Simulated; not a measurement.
The numbers below are computed, except where a source is named.
Fm3+, configuration [Rn] 5f11.

Level of theory: scalar-relativistic Kohn-Sham, BLYP, spin-polarised, spherical densities, finite nucleus; open shells are filled with parallel spins first (spin-orbit coupling, left out, can overturn this in heavy ions); Fermi nuclear charge, rms radius 5.89 fm (estimated from 0.836 A^(1/3) + 0.57 fm) (a radial shooting solver on a logarithmic mesh with Libxc functionals).

Energy parts (hartree):
part                       energy
total                 -34692.4579
kinetic                42388.2683
electron-nucleus      -89183.2054
Hartree                12653.2756
exchange-correlation    -550.7964

Orbitals (lengths in bohr, moments of r in powers of bohr; r(90%) holds 90 % of the orbital's charge):
| orbital | occ. | eigenvalue (hartree) | r(90%) |
|---|---|---|---|
| 1s up | 1 | -5240.487 | 0.0224 |
| 1s down | 1 | -5240.487 | 0.0224 |
| 2s up | 1 | -1013.593 | 0.0790 |
| 2s down | 1 | -1013.592 | 0.0790 |
| 2p up | 3 | -815.0777 | 0.0789 |
| 2p down | 3 | -815.0771 | 0.0789 |
| 3s up | 1 | -263.3754 | 0.191 |
| 3s down | 1 | -263.3591 | 0.191 |
| 3p up | 3 | -209.3011 | 0.204 |
| 3p down | 3 | -209.2836 | 0.204 |
| 3d up | 5 | -168.2466 | 0.193 |
| 3d down | 5 | -168.2328 | 0.193 |
| 4s up | 1 | -71.02016 | 0.399 |
| 4s down | 1 | -71.00971 | 0.399 |
| 4p up | 3 | -53.41629 | 0.439 |
| 4p down | 3 | -53.40766 | 0.439 |
| 4d up | 5 | -37.77826 | 0.464 |
| 4d down | 5 | -37.76856 | 0.464 |
| 4f up | 7 | -21.96420 | 0.467 |
| 4f down | 7 | -21.94866 | 0.467 |
| 5s up | 1 | -17.17730 | 0.798 |
| 5s down | 1 | -17.12869 | 0.797 |
| 5p up | 3 | -11.53092 | 0.913 |
| 5p down | 3 | -11.46942 | 0.912 |
| 5d up | 5 | -6.17544 | 1.08 |
| 5d down | 5 | -6.10541 | 1.08 |
| 5f up | 7 | -1.30341 | 1.67 |
| 5f down | 4 | -1.23755 | 1.70 |
| 6s up | 1 | -3.29984 | 1.75 |
| 6s down | 1 | -3.24262 | 1.76 |
| 6p up | 3 | -1.96275 | 2.23 |
| 6p down | 3 | -1.92323 | 2.25 |

The highest occupied level is 5f down at -33.675 eV. Summed over all electrons, <r^2> = 48.25 bohr^2, which gives a Langevin (diamagnetic) susceptibility term of -38.2 x 10^-6 cm^3/mol. The density falls to 0.001 e/bohr^3 at r = 3.32 bohr. Spin moment in Bohr magnetons: 3.

The run behind this needed 0.38 s on one thread (processor not recorded).
